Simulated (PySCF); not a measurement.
One formula, C6H12F2O, several structures.

PySCF, CAM-B3LYP/def2-SVPD, density fitting, gas phase; each molecule at its own PBE0-D3(BJ)/def2-SVP geometry, one conformer. Singlet excitations by full TDDFT with frozen cores, triplets by Tamm–Dancoff TDDFT and ionisation energies by ΔSCF, from the lowest of the holes tried. 

Torsions of the conformers computed, which needn't be the lowest (atom-mapped SMILES):
- `[CH3:1][CH:2]([CH3:3])[O:4][C@H:5]([CH3:6])[CH:7]([F:8])[F:9]`: C1–C2–O4–C5 157°, C2–O4–C5–C6 -111°, O4–C5–C7–F8 -66°
- `[CH3:1][CH2:2][O:3][C@H:4]([CH2:5][CH3:6])[CH:7]([F:8])[F:9]`: C1–C2–O3–C4 179°, C2–O3–C4–C5 -145°, O3–C4–C5–C6 62°, O3–C4–C7–F8 -64°
- `[CH3:1][O:2][C:3]([CH3:4])([CH3:5])[CH2:6][CH:7]([F:8])[F:9]`: C1–O2–C3–C4 56°, O2–C3–C6–C7 -56°, C3–C6–C7–F8 -73°
- `[CH3:1][C@H:2]([CH2:3][F:4])[O:5][C:6]([CH3:7])([CH3:8])[F:9]`: C1–C2–C3–F4 59°, C1–C2–O5–C6 -127°, C2–O5–C6–C7 65°
- `[CH3:1][C:2]([CH3:3])([F:4])[O:5][C:6]([CH3:7])([CH3:8])[F:9]`: C1–C2–O5–C6 176°, C2–O5–C6–C7 176°

Reference: `CC(C)O[C@H](C)C(F)F`, with HOMO energy -9.14 eV, LUMO energy 1.29 eV, lowest singlet excitation 7.54 eV, lowest triplet excitation 7.42 eV, mean polarisability 80.6 au, dipole moment 2.14 D and vertical ionisation energy 9.82 eV.

Changes against it:

| molecule | Δ electronic energy (kcal/mol) | Δ HOMO energy (eV) | Δ LUMO energy (eV) | Δ lowest singlet excitation (eV) | Δ lowest triplet excitation (eV) | Δ mean polarisability (au) | Δ dipole moment (D) | Δ vertical ionisation energy (eV) |
| --- | --- | --- | --- | --- | --- | --- | --- | --- |
| C[C@H](CF)OC(C)(C)F | -4.0 | -0.48 | -0.10 | +0.54 | +0.58 | -0.8 | +0.45 | +0.49 |
| CC(C)(F)OC(C)(C)F | -14.7 | -1.24 | -0.01 | +1.35 | +1.38 | -1.3 | -1.79 | +1.27 |

Rows whose labels were lost:

| row | Δ electronic energy (kcal/mol) | Δ HOMO energy (eV) | Δ LUMO energy (eV) | Δ lowest singlet excitation (eV) | Δ lowest triplet excitation (eV) | Δ mean polarisability (au) | Δ dipole moment (D) | Δ vertical ionisation energy (eV) |
| --- | --- | --- | --- | --- | --- | --- | --- | --- |
| P | +2.7 | 0.00 | -0.15 | -0.15 | -0.14 | -1.2 | +1.12 | +0.06 |
| Q | +1.9 | -0.02 | +0.03 | +0.08 | +0.04 | +0.1 | -0.56 | +0.08 |

**Question.** Which row belongs to which of `CCO[C@H](CC)C(F)F` and `COC(C)(C)CC(F)F`?

**Answer.** P = `COC(C)(C)CC(F)F` and Q = `CCO[C@H](CC)C(F)F`. P and Q are told apart most clearly by the dipole moment (+1.12 against -0.56 D).

**Question.** Which row has the smallest HOMO–LUMO gap and which the largest, and does the HOMO or the LUMO shift more there?

**Answer.** Smallest, counted from the reference: P, -0.15 eV (HOMO 0.00, LUMO -0.15), the larger shift being that of the LUMO. Largest: `CC(C)(F)OC(C)(C)F`, +1.23 eV (HOMO -1.24, LUMO -0.01), the larger shift being that of the HOMO.

Run times: 5 timed runs behind this (TDDFT CAM-B3LYP/def2-SVPD; inputs of 21 atoms) took 5.8 to 12 min of wall time each (median 6.1 min), on one thread of Arm Neoverse N1 or Arm Neoverse V1. The hosts were shared with other jobs.
